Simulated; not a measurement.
The numbers below are computed, except where a source is named.
Problem. Species: Cm4+. Configuration: [Xe] 4f14 5d10 5f6 6s1.75 6p6 6d0.25 (fractional occupations, a model configuration). Level of theory: Dirac Kohn-Sham, PBEsol, spin-unpolarised, spherical densities, finite nucleus; open shells are shared between the two j in proportion to 2j + 1; Fermi nuclear charge, rms radius 5.8153 fm (a radial shooting solver on a logarithmic mesh with Libxc functionals). Some entries of the table are withheld. Estimate them.

orbital     occ.  eigenvalue (hartree)  r(max) (bohr)
1s1/2          2             -4717.283       0.007514
2s1/2          2             -896.9680        0.04548
2p1/2          2                   (1)        0.03202
2p3/2          4                   (2)        0.04148
3s1/2          2             -230.7733         0.1286
3p1/2          2             -217.0478         0.1187
3p3/2          4             -176.4971         0.1374
3d3/2          4                   (3)         0.1052
3d5/2          6                   (4)         0.1102
4s1/2          2             -61.47961         0.2856
4p1/2          2             -55.16194            (5)
4p3/2          4             -44.35830            (6)
4d3/2          4             -34.28098         0.3038
4d5/2          6             -32.32275         0.3139
4f5/2          6             -19.05057         0.2641
4f7/2          8             -18.52170         0.2685
5s1/2          2             -15.20025         0.5864
5p1/2          2             -12.65415         0.6003
5p3/2          4              -9.95177         0.6728
5d3/2          4                   (7)         0.7183
5d5/2          6                   (8)         0.7414
6s1/2       1.75              -3.49769            (9)
6p1/2          2                  (10)          1.322
6p3/2          4                  (11)          1.506
5f5/2    2.57143              -1.75086         0.8995
5f7/2    3.42857              -1.69407         0.9161
6d3/2        0.1              -1.29939          1.883
6d5/2       0.15              -1.25154          1.951

Solution. 
(1) 2p1/2 eigenvalue (hartree): -867.4466
(2) 2p3/2 eigenvalue (hartree): -693.3819
(3) 3d3/2 eigenvalue (hartree): -154.6348
(4) 3d5/2 eigenvalue (hartree): -146.6078
(5) 4p1/2 r(max) (bohr): 0.2810
(6) 4p3/2 r(max) (bohr): 0.3168
(7) 5d3/2 eigenvalue (hartree): -6.19874
(8) 5d5/2 eigenvalue (hartree): -5.79295
(9) 6s1/2 r(max) (bohr): 1.225
(10) 6p1/2 eigenvalue (hartree): -2.71513
(11) 6p3/2 eigenvalue (hartree): -2.22919

Timing: the run behind this took 0.2 s of wall time on one thread (processor not recorded).
